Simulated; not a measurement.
Born–Oppenheimer molecular dynamics of ClH$_{5}$OSi$_{2}$ (9 atoms, charge 0, multiplicity 1). It starts from a relaxed structure.

All numbers below come from RHF/def2-SVP.

- ensemble: NVT, Langevin thermostat
- time step: 0.25 fs
- steps asked: 300
- set temperature: 500 K
- friction: 0.02 /fs
- seed: 832559

Frames 2.5 fs apart, positions in Å, forces in eV/Å.

Velocities at 17.5 fs (Å/ps):

```
Si -6.53 -1.13 -3.89
Cl 0.84 0.62 -0.60
H 21.50 -14.73 36.11
H 22.37 14.08 4.69
O -5.64 -0.27 2.13
Si 0.10 1.94 -4.60
H -8.91 45.92 24.49
H -5.16 -2.85 0.71
H 4.08 7.58 -26.08
```

```xyz
9
Properties=species:S:1:pos:R:3:forces:R:3 time_fs=17.5 energy_less_start_eV=0.190 T=415
Si 0.071 0.105 0.041 0.04 -1.46 0.29
Cl 0.362 0.680 2.010 -0.12 0.04 0.07
H 1.447 -0.153 -0.473 -0.49 -0.20 0.01
H -0.494 1.226 -0.678 -0.42 0.21 -0.21
O -0.904 -1.243 0.014 0.97 1.47 0.06
Si -1.776 -2.588 0.428 1.81 0.09 -0.85
H -1.576 -2.900 1.845 0.14 -0.30 0.15
H -3.137 -2.289 0.209 -1.55 0.12 -0.23
H -1.278 -3.621 -0.555 -0.37 0.03 0.70
9
Properties=species:S:1:pos:R:3:forces:R:3 time_fs=20.0 energy_less_start_eV=0.287 T=421
Si 0.056 0.098 0.036 0.94 -1.47 0.83
Cl 0.367 0.685 2.010 -0.29 0.02 0.04
H 1.485 -0.204 -0.372 -1.00 -0.08 -0.21
H -0.442 1.264 -0.659 -0.49 0.08 -0.38
O -0.918 -1.245 0.017 1.10 1.98 -0.33
Si -1.775 -2.585 0.418 0.27 0.32 -0.14
H -1.613 -2.782 1.888 0.20 -0.54 -0.40
H -3.191 -2.297 0.218 -0.46 -0.12 -0.19
H -1.287 -3.589 -0.585 -0.27 -0.19 0.77
9
Properties=species:S:1:pos:R:3:forces:R:3 time_fs=22.5 energy_less_start_eV=0.422 T=332
Si 0.046 0.090 0.035 1.01 -0.74 1.02
Cl 0.370 0.693 2.011 -0.39 0.03 0.04
H 1.474 -0.284 -0.279 -0.88 0.08 -0.55
H -0.430 1.307 -0.653 -0.21 -0.52 -0.20
O -0.925 -1.236 0.018 0.81 1.73 -0.53
Si -1.772 -2.584 0.407 -1.40 1.17 0.33
H -1.662 -2.676 1.900 0.29 -0.78 -0.52
H -3.260 -2.304 0.195 0.78 -0.34 -0.09
H -1.301 -3.565 -0.579 -0.01 -0.62 0.48
9
Properties=species:S:1:pos:R:3:forces:R:3 time_fs=25.0 energy_less_start_eV=0.532 T=286
Si 0.039 0.080 0.036 0.65 0.07 1.26
Cl 0.373 0.700 2.012 -0.43 0.05 0.04
H 1.412 -0.372 -0.215 -0.07 0.12 -0.87
H -0.438 1.323 -0.642 0.00 -0.81 -0.14
O -0.927 -1.225 0.011 0.11 0.92 -0.56
Si -1.770 -2.583 0.394 -2.17 1.76 0.51
H -1.701 -2.611 1.891 0.34 -0.90 -0.47
H -3.296 -2.321 0.152 1.34 -0.37 -0.01
H -1.314 -3.574 -0.559 0.23 -0.84 0.25
9
Properties=species:S:1:pos:R:3:forces:R:3 time_fs=27.5 energy_less_start_eV=0.420 T=393
Si 0.033 0.069 0.039 0.57 0.63 1.38
Cl 0.371 0.705 2.011 -0.39 0.04 0.00
H 1.350 -0.458 -0.206 0.65 0.17 -0.96
H -0.459 1.298 -0.634 0.09 -0.62 -0.23
O -0.929 -1.208 0.000 -0.82 -0.20 -0.44
Si -1.768 -2.580 0.385 -1.21 1.40 -0.27
H -1.715 -2.616 1.842 0.39 -0.82 0.33
H -3.237 -2.371 0.118 0.48 -0.12 -0.16
H -1.292 -3.628 -0.517 0.23 -0.48 0.34
9
Properties=species:S:1:pos:R:3:forces:R:3 time_fs=30.0 energy_less_start_eV=0.367 T=456
Si 0.029 0.058 0.050 1.50 0.47 1.23
Cl 0.369 0.708 2.011 -0.31 0.03 -0.02
H 1.321 -0.544 -0.243 0.50 0.50 -0.71
H -0.472 1.232 -0.638 0.01 0.10 -0.47
O -0.939 -1.187 -0.015 -1.86 -1.41 -0.16
Si -1.768 -2.577 0.378 1.21 0.47 -0.65
H -1.678 -2.666 1.815 0.32 -0.60 0.69
H -3.148 -2.437 0.097 -1.37 0.21 -0.49
H -1.242 -3.694 -0.475 0.00 0.23 0.58
9
Properties=species:S:1:pos:R:3:forces:R:3 time_fs=32.5 energy_less_start_eV=0.337 T=429
Si 0.028 0.049 0.063 2.50 -0.11 0.86
Cl 0.368 0.713 2.006 -0.21 -0.04 0.04
H 1.319 -0.597 -0.316 -0.05 0.85 -0.27
H -0.465 1.185 -0.629 -0.21 0.79 -0.77
O -0.954 -1.175 -0.032 -2.30 -1.85 0.10
Si -1.765 -2.571 0.371 1.89 -0.41 -0.36
H -1.629 -2.740 1.819 0.12 -0.24 0.23
H -3.136 -2.494 0.061 -1.53 0.29 -0.44
H -1.188 -3.739 -0.432 -0.21 0.72 0.62
9
Properties=species:S:1:pos:R:3:forces:R:3 time_fs=35.0 energy_less_start_eV=0.218 T=564
Si 0.030 0.046 0.081 2.00 -0.10 -0.16
Cl 0.368 0.718 2.003 -0.13 -0.08 0.20
H 1.303 -0.605 -0.387 -0.19 0.89 0.07
H -0.467 1.190 -0.641 -0.04 0.43 -0.43
O -0.982 -1.168 -0.049 -1.85 -1.30 0.35
Si -1.759 -2.566 0.368 0.30 -0.93 0.21
H -1.571 -2.833 1.841 -0.22 0.28 -0.51
H -3.200 -2.545 -0.008 0.28 0.26 0.14
H -1.141 -3.747 -0.340 -0.14 0.56 0.12
9
Properties=species:S:1:pos:R:3:forces:R:3 time_fs=37.5 energy_less_start_eV=0.283 T=413
Si 0.038 0.045 0.098 0.47 0.26 -1.39
Cl 0.370 0.723 1.999 -0.07 -0.10 0.41
H 1.284 -0.567 -0.434 0.03 0.60 0.19
H -0.481 1.219 -0.673 0.32 -0.43 0.26
O -1.018 -1.168 -0.067 -0.78 -0.08 0.55
Si -1.756 -2.565 0.365 -0.75 -1.03 0.35
H -1.512 -2.897 1.820 -0.52 0.61 -0.37
H -3.238 -2.587 -0.076 1.18 0.25 0.56
H -1.097 -3.723 -0.245 0.11 -0.07 -0.55
9
Properties=species:S:1:pos:R:3:forces:R:3 time_fs=40.0 energy_less_start_eV=0.348 T=341
Si 0.043 0.042 0.112 -0.71 0.05 -2.07
Cl 0.373 0.727 1.996 -0.02 -0.12 0.63
H 1.272 -0.513 -0.473 0.24 0.28 0.24
H -0.486 1.220 -0.675 0.36 -0.59 0.45
O -1.052 -1.175 -0.083 0.29 1.13 0.71
Si -1.756 -2.569 0.366 -0.25 -1.34 -0.03
H -1.473 -2.931 1.776 -0.62 0.66 0.32
H -3.193 -2.615 -0.100 0.62 0.17 0.51
H -1.036 -3.709 -0.200 0.07 -0.22 -0.78
9
Properties=species:S:1:pos:R:3:forces:R:3 time_fs=42.5 energy_less_start_eV=0.418 T=331
Si 0.045 0.042 0.119 -0.93 -0.92 -2.03
Cl 0.375 0.729 1.994 0.01 -0.15 0.78
H 1.283 -0.468 -0.500 0.10 0.10 0.36
H -0.461 1.192 -0.641 0.00 0.03 0.04
O -1.084 -1.180 -0.092 1.17 2.13 0.68
Si -1.752 -2.578 0.361 1.85 -1.82 0.43
H -1.455 -2.926 1.764 -0.64 0.59 0.51
H -3.093 -2.643 -0.081 -1.38 0.01 -0.13
H -0.966 -3.711 -0.188 -0.18 0.02 -0.65
9
Properties=species:S:1:pos:R:3:forces:R:3 time_fs=45.0 energy_less_start_eV=0.534 T=253
Si 0.049 0.035 0.120 -1.19 -1.25 -1.72
Cl 0.378 0.730 1.994 0.02 -0.21 0.80
H 1.295 -0.430 -0.502 0.14 -0.12 0.32
H -0.448 1.174 -0.614 -0.22 0.45 -0.27
O -1.112 -1.177 -0.097 1.60 2.44 0.66
Si -1.748 -2.589 0.355 3.58 -1.93 1.28
H -1.465 -2.901 1.795 -0.64 0.54 -0.03
H -3.037 -2.681 -0.061 -2.89 -0.15 -0.66
H -0.909 -3.704 -0.207 -0.40 0.24 -0.38
```

Of the whole run (75 fs, mean temperature of the second half 454 K): A run of 0.075 ps of so small a system gives no equilibrium averages.

The run took 6.5 min on 1 thread of Arm Neoverse V2 (shared host), peak memory 0.17 GiB.
